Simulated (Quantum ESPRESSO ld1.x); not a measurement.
The neptunium ion Np73+, configuration [Ar] 3d2. Method: Dirac Kohn-Sham, LDA (Slater exchange, Perdew-Zunger correlation), spin-unpolarised, spherical densities, point nucleus; open shells are shared between the two j in proportion to 2j + 1; computed with ld1.x of Quantum ESPRESSO 7.5.

Radial electron density D(r) = 4 pi r^2 rho(r):

```
   r/bohr * D(r) (the largest magnitude, 167, reaches the edge; | marks zero)
0.0005396 |   *
0.0006698 |    *
0.0008312 |     *
 0.001032 |       *
  0.00128 |          *
 0.001576 |             *
 0.001956 |                 *
 0.002428 |                      *
 0.003014 |                           *
  0.00374 |                                 *
 0.004642 |                                      *
 0.005761 |                                           *
  0.00715 |                                              *
 0.008874 |                                               *
  0.01093 |                                             *
  0.01356 |                                           *
  0.01683 |                                        *
  0.02089 |                                         *
  0.02592 |                                             *
  0.03217 |                                                   *
  0.03993 |                                                      *
  0.04956 |                                                 *
  0.06151 |                                     *
  0.07573 |                           *
  0.09399 |                          *
   0.1166 |                             *
   0.1448 |                          *
   0.1797 |               *
    0.223 |     *
   0.2768 |*
   0.3435 *
   0.4263 *
```

D(r) has 3 maxima, at r = 0.00859, 0.0390, 0.121 bohr, and minima at 0.0181, 0.0875 bohr, inside which lie 2.10, 10.83 electrons.

Cost: the run behind this took 1.1 s (wall time) on one thread (processor not recorded).
